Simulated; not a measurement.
C2H7OSi, charge +1, singlet, geometry from GFN2-xTB (a state made from the parent by changing its charge); CAM-B3LYP/3-21G.

The program was given this input:
Input:
```yaml
crystal:
  periodic: [false, false, false]
  atoms:
    - {symbol: C, position_ang: [1.67949097, -0.76676134, 0.18327706]}
    - {symbol: Si, position_ang: [-0.01384229, 0.00342203, -0.00057296]}
    - {symbol: C, position_ang: [-1.71884048, -0.71343264, 0.29720471]}
    - {symbol: O, position_ang: [0.12960145, 1.49782891, -0.48967204]}
    - {symbol: H, position_ang: [1.86190981, -1.10141593, 1.20434197]}
    - {symbol: H, position_ang: [1.79771275, -1.63954169, -0.45869020]}
    - {symbol: H, position_ang: [2.45639283, -0.04536099, -0.08014475]}
    - {symbol: H, position_ang: [-2.32544050, -0.68947125, -0.61055378]}
    - {symbol: H, position_ang: [-2.26099201, -0.14923794, 1.05899161]}
    - {symbol: H, position_ang: [-1.67905437, -1.74944905, 0.63090419]}
    - {symbol: H, position_ang: [-0.45745107, 2.22510113, -0.70234193]}
basis:
  gaussian:
    orbitals: 3-21G.json
hamiltonian:
  xc: cam_b3lyp
total_charge: 1
```
The basis file holds 3-21G in the JSON format of the Basis Set Exchange.

**Question.** Predict the main parts of the log of this run.

**Answer.** 
```
Functional definition: CAM-B3LYP
627 factors; integrals over basis functions are off by at most 1.1e-3 eV
269 factors; integrals over basis functions are off by at most 5.4e-6 eV
mean field evaluation 1: about -12029.2207 eV, gradient 7.7e1 eV
mean field evaluation 2: about -12024.8409 eV, gradient 9.1e1 eV
mean field evaluation 4: about -12039.9138 eV, gradient 2.3e0 eV
mean field evaluation 8: about -12039.9391 eV, gradient 4.3e-2 eV
mean field evaluation 16: about -12039.9391 eV, gradient 1.9e-5 eV
mean field -12039.93914244 eV, -442.4596025207 hartree, gradient 1.9e-5 eV, S^2 0.000000; 0 other end points of the search recorded, 0 dependent functions left out
reference -12039.93924736 eV, -442.4596063765 hartree; 20, 20 occupied and 34, 34 virtual orbitals, 627 factors
Total energy: -12039.93924736 eV, -442.4596063765 hartree
```
